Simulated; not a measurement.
The gradient vanishes at this geometry of RuH4.

```xyz
5

Ru     0.0833    -0.1055    -0.7471
H      1.1718     0.0417     0.3181
H     -0.0173     1.2152     0.0191
H     -1.2140     0.0113     0.0559
H     -0.0239    -1.1627     0.3540
```
Charge 0, spin multiplicity 1.

**Question.** Minimum or saddle, according to PBE0/def2-TZVP with def2 ECPs, unrestricted as run?

**Answer.** Minimum. Modes (cm⁻¹): 558, 559, 794, 896, 970, 2266, 2286, 2286, 2310. No other multiplicity that converged ends lower. At this point <S²> = 0.00. Spin–orbit coupling is left out, which matters for heavy atoms.
